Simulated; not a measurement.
Ca V, 16 electrons, occupied as [He] 2s2 2p5 3s2 3p4 4s1 (not the ground configuration). All-electron calculation, non-relativistic Kohn-Sham, exchange-only LDA, spin-polarised, spherical densities, point nucleus; open shells are filled with parallel spins first. Program: a radial shooting solver on a logarithmic mesh with Libxc functionals.

Normalised radial functions P(r) = r R(r), r in bohr:

r,2p up,4s up,4s down
0.002501,0.0016,0.0228,0.0227
0.00323,0.0026,0.0290,0.0289
0.004173,0.0043,0.0368,0.0366
0.00539,0.0071,0.0463,0.0461
0.006963,0.0116,0.0579,0.0577
0.008995,0.0190,0.0717,0.0714
0.01162,0.0309,0.0877,0.0873
0.01501,0.0499,0.1053,0.1048
0.01939,0.0797,0.1236,0.1230
0.02504,0.1259,0.1405,0.1398
0.03235,0.1957,0.1525,0.1518
0.04179,0.2982,0.1549,0.1541
0.05398,0.4433,0.1411,0.1404
0.06973,0.6385,0.1043,0.1038
0.09007,0.8837,0.0397,0.0394
0.1164,1.1637,-0.0514,-0.0512
0.1491,1.4321,-0.1524,-0.1518
0.1926,1.6449,-0.2413,-0.2404
0.2488,1.7179,-0.2721,-0.2714
0.3214,1.5954,-0.2028,-0.2032
0.4151,1.2815,-0.0217,-0.0235
0.5363,0.8602,0.2213,0.2185
0.6927,0.4620,0.4068,0.4046
0.8948,0.1877,0.3926,0.3940
1.156,0.0535,0.1149,0.1224
1.493,0.0097,-0.3218,-0.3109
1.929,0.0010,-0.6774,-0.6662
2.491,0.0001,-0.7448,-0.7362
3.218,0.0000,-0.5255,-0.5318
4.157,0.0000,-0.2346,-0.2536
5.37,0.0000,-0.0617,-0.0750
6.937,0.0000,-0.0086,-0.0123

2p up: eigenvalue -436.83 eV, 0 radial nodes, <r> = 0.320 bohr, 90 % of the charge inside 0.525 bohr. 4s up: eigenvalue -38.657 eV, 3 radial nodes at r = 0.101, 0.425, 1.24 bohr, <r> = 2.45 bohr, 90 % of the charge inside 3.48 bohr. 4s down (empty): eigenvalue -34.814 eV, 3 radial nodes at r = 0.101, 0.426, 1.25 bohr, <r> = 2.48 bohr, 90 % of the charge inside 3.56 bohr.

Cost: the run behind this took 0.1 s of wall time on one thread (processor not recorded).
